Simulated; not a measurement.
`O[SiH2][CH2][GeH3]` + `OC(F)(F)F` → `FC(F)(F)[O][GeH3]` + `C[SiH2]O`  (ligand exchange at a Ge–C bond)

Calculated with an electronic-structure code (gas phase, PBE0-D4/def2-TZVP geometries, no zero-point term in ΔE). CCSD(T)/CBS is the MP2 limit (def2-TZVPP, def2-QZVPP) plus CCSD(T) − MP2 in def2-TZVPP, frozen cores. This one scheme is used for every species. Functionals use def2-TZVPP. HSE06 is defined as in plane-wave codes. For Ge outer-core shells are correlated without core-valence functions, which leaves a few kJ/mol of doubt a bond. Scalar relativity is left out up to krypton. Each species was taken in one conformer, which may not be the lowest.

**Question.** Is it downhill or uphill in electronic energy at CCSD(T)/CBS, and by how much? (An estimate is asked.)

**Answer.** The calculation gave: Downhill: ΔE = -39.4 kJ/mol.

**Question.** What do these levels give: r2SCAN-D4, PBE0-D4, r2SCANh-D4, HSE06-D4, PBE, PBE0, r2SCAN0, BHLYP, LC-ωPBE, CCSD/def2-SVP, MP2/def2-TZVPP, SCS-MP2/def2-QZVPP? (Best estimate.)

**Answer.** The calculation gave: r2SCAN-D4 -45.0, PBE0-D4 -36.9, r2SCANh-D4 -43.8, HSE06-D4 -36.7, PBE -40.5, PBE0 -39.1, r2SCAN0 -43.0, BHLYP -53.5, LC-ωPBE -43.2, CCSD/def2-SVP -45.0, MP2/def2-TZVPP -40.2, SCS-MP2/def2-QZVPP -45.9 kJ/mol.

**Question.** What do rigid-rotor, harmonic-oscillator terms from PBE0-D4/def2-TZVP frequencies (298.15 K, 1 bar) make of the CCSD(T)/CBS value? (An estimate is asked.)

**Answer.** The program gave: ΔZPE = -1.4 kJ/mol, ΔH = -40.4 kJ/mol, ΔS = 1 J/(mol·K), ΔG = -40.7 kJ/mol. Modes under 50 cm⁻¹ make the entropy rough.

Largest T1 diagnostic among the species: 0.012.

At CCSD(T), def2-SVP lies −4.4 kJ/mol from the extrapolated value and def2-TZVPP −1.8 kJ/mol. In def2-TZVPP, CCSD(T) changes the Hartree–Fock value by +17.9 kJ/mol (the triples alone add +1.5 kJ/mol) and MP2 changes it by +18.8 kJ/mol. The D4 term adds +3.9 kJ/mol with B3LYP and +2.2 kJ/mol with PBE0; it sums over pairs of atoms, weighted by their polarisabilities, and B3LYP, whose exchange is more repulsive, gets the larger term.

B3LYP here is the variant with VWN-RPA as its local correlation; programs differ in this.

Wall times of runs on species here (6 to 12 atoms): LC-wPBE/def2-TZVPP single point (2 runs), 2.8 to 3.3 s each on 2 to 4 threads; r2SCAN-D4/def2-TZVPP single point (4 runs), 2.7 to 10 s each on 2 to 4 threads; HSE06-D4/def2-TZVPP single point, 7.5 s on 4 threads; CCSD(T)/def2-QZVPP single point, 12 s on one NVIDIA H100 GPU, with 2 threads; PBE0-D4/def2-TZVP relaxation (4 runs), 16 to 78 s each on 2 to 4 threads; CCSD(T)/def2-TZVPP single point (4 runs), 26 s to 6.7 min each on 2 to 4 threads. The processor was Arm Neoverse V1 (where recorded). Some hosts and some GPUs were shared, so the times are rough. The program was a development build.
